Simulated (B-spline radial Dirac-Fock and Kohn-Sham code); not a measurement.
**Es⁴⁺: non-radiative channels of the 3p3/2 vacancy**

System: einsteinium as Es⁴⁺, [Rn] 5f9.

These are calculated numbers from an atomic code on a B-spline grid; the model is one-electron (LDA, Dirac) transition rates at Dirac-Fock energies. Kinetic energies are configuration averages from the vacuum level; the two-hole energies are estimated from single-hole states.

```
transition  kinetic energy (eV)  width (meV)  share (%)
   M3-M5N6                223.9         2900       25.1
   M3-M5N7                243.5         3530       30.5
   M3-M5O1                373.0          344        3.0
   M3-M5O2                455.2          377        3.3
   M3-M5O3                547.5          348        3.0
   M3-N3N4               2798.0          217        1.9
   M3-N3N5               2864.8          277        2.4
   M3-N3N6               3265.6          217        1.9
   M3-N3N7               3283.7          247        2.1
   M3-N6N7               4056.4          264        2.3
```

Coster-Kronig rates are the weakest part of this model and often come out 1.5 to 2.5 times too large. The listed channels hold 75 % of the non-radiative rate. Summed by principal shells, of 11.6 eV in all: MMN 55.6 %, MNN 18.7 %, MMO 17.5 %, MNO 5.1 %, MMP 2.1 %, MNP 0.5 %.
